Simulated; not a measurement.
Reactions of C2H8O2Si, SMILES `OCC[SiH2]O`.

Program: an electronic-structure code. Geometries: PBE0-D4/def2-TZVP. ΔE: electronic, gas phase. CCSD(T)/CBS is the MP2 limit (def2-TZVPP, def2-QZVPP) plus CCSD(T) − MP2 in def2-TZVPP, frozen cores. This one scheme is used for every species, atoms too. DFT in def2-TZVPP. No spin–orbit coupling; open shells (•) take unrestricted orbitals. Spin–orbit coupling would lower the free atoms: a little for C, O, Si. One conformer a species, not always the lowest.

```json
{"reaction": "`OCC[SiH2]O` + `CN[SiH2]O` → `CN([SiH2]O)[SiH2]O` + `CCO`", "ωB97M-V (kJ/mol)": "-60"}
{"reaction": "`OCC[SiH2]O` + `C[SiH](O)F` → `C[SiH](F)O[SiH2]O` + `CCO`", "ωB97M-V (kJ/mol)": "-121"}
{"reaction": "`OCC[SiH2]O` + `C[SiH2]NCF` → `C[SiH2]N[SiH2]O` + `OCCCF`", "ωB97M-V (kJ/mol)": "-71"}
{"reaction": "`OCC[SiH2]O` → 2 C• + 8 H• + 2 O• + Si•", "ωB97M-V (kJ/mol)": "4867"}
{"reaction": "`OCC[SiH2]O` + H₂S → `OCC[SiH2]S` + H₂O", "ωB97M-V (kJ/mol)": "39"}
{"reaction": "`OCC[SiH2]O` → `OCCO[SiH3]`", "ωB97M-V (kJ/mol)": "87"}
{"reaction": "`OCC[SiH2]O` + `N[Si](O)(Cl)Cl` → `O[SiH2]N[Si](O)(Cl)Cl` + `CCO`", "ωB97M-V (kJ/mol)": "-68"}
{"reaction": "`OCC[SiH2]O` → `CCO` + `O[SiH]`", "ωB97M-V (kJ/mol)": "188"}
{"reaction": "`OCC[SiH2]O` + HCl → `OCC[SiH2]Cl` + H₂O", "ωB97M-V (kJ/mol)": "2"}
{"reaction": "`OCC[SiH2]O` → `CO[SiH2]OC`", "ωB97M-V (kJ/mol)": "-37"}
```

Give the CCSD(T)/CBS values in the same order. (Best estimate.)

Computed: -63, -124, -77, 4867, 35, 88, -70, 193, -1, -37 kJ/mol.

Largest T1 diagnostic: 0.016, for `O[SiH]`.

Wall times of runs on species here (2 to 15 atoms): PBE0-D4/def2-TZVPP single point (19 runs), 0.2 to 8 s each on 2 to 4 threads, plus one NVIDIA H100 GPU for 4 of the runs; PBE0-D4/def2-TZVP vibrational analysis (9 runs), 0.8 s to 3.6 min each on 2 to 4 threads. They ran on various AMD EPYC, Arm Neoverse and Intel Xeon processors (where recorded). Some hosts and some GPUs were shared, and the program was a development build.
